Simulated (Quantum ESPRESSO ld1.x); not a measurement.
Q: Species: Cm2+. Configuration: [Rn] 5f7 7p1 (not the ground configuration). Method: scalar-relativistic Kohn-Sham, relativistic LDA (MacDonald-Vosko exchange, VWN5 correlation), spin-unpolarised, spherical densities, point nucleus; computed with ld1.x of Quantum ESPRESSO 7.5. Some entries of the table are withheld. Estimate them.

orbital  occ.  eigenvalue (hartree)  r(max) (bohr)  <r^2> (bohr^2)
1s          2              -4703.81         0.0076       0.0002331
2s          2              -895.289          0.045        0.003463
2p          6              -732.840          0.039        0.003170
3s          2              -229.882          0.128         0.02218
3p          6              -185.222          0.133         0.02418
3d         10              -149.141          0.109         0.02017
4s          2              -60.5826          0.286          0.1013
4p          6              -46.0079          0.307          0.1196
4d         10              -32.2592            (1)          0.1295
4f         14              -17.9407          0.266          0.1251
5s          2              -14.3147          0.587          0.4214
5p          6              -9.68928          0.652          0.5396
5d         10                   (2)          0.735             (3)
6s          2              -2.68641           1.24           2.013
6p          6              -1.57717           1.49           3.097
5f          7              -0.88724          0.919           1.760
7p          1              -0.44469           3.79           19.08

A: 
(1) 4d r(max) (bohr): 0.310
(2) 5d eigenvalue (hartree): -5.07433
(3) 5d <r^2> (bohr^2): 0.7360

Time and hardware: the run behind this took 0.88 s of wall time on one thread (processor not recorded).
